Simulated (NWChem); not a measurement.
# GaH5O; SMILES of its parts O.[GaH3]

```xyz
7

Ga    -0.0261    -0.4927     0.0193
H      1.4699    -0.5699    -0.4937
H     -0.2747    -0.5841     1.5803
H     -1.1968    -0.8503    -0.9676
O     -0.1173     1.6861    -0.0436
H      0.7341     2.0419    -0.3280
H     -0.2661     2.0347     0.8445
```
Atoms are numbered in this order, from 1.

Level: PBE0/def2-SVP (NWChem), optimised geometry, unscaled harmonic frequencies. 

Q: List the harmonic frequencies with IR intensities, and the thermochemistry.

A: 
```csv
frequency (cm⁻¹),IR intensity (km/mol)
57,45.8
285,30.1
357,5.0
384,158.3
513,139.9
650,18.1
754,178.0
755,154.0
765,211.1
1613,74.7
1915,326.4
1925,164.2
1966,152.6
3843,81.6
3941,137.1
```

```json
{
 "zero_point_energy": "28.2 kcal/mol",
 "thermal correction to the enthalpy at 298.15 K (with zero-point energy)": "32.2 kcal/mol",
 "heat capacity Cv": "17.1 cal/(mol K)",
 "entropy at 298.15 K and 1 atm (symmetry number 1)": "71.7 cal/(mol K)",
 "dipole_moment": "4.11 D"
}
```

Rigid rotor and harmonic oscillator; modes under 100 cm⁻¹ make the entropy uncertain.
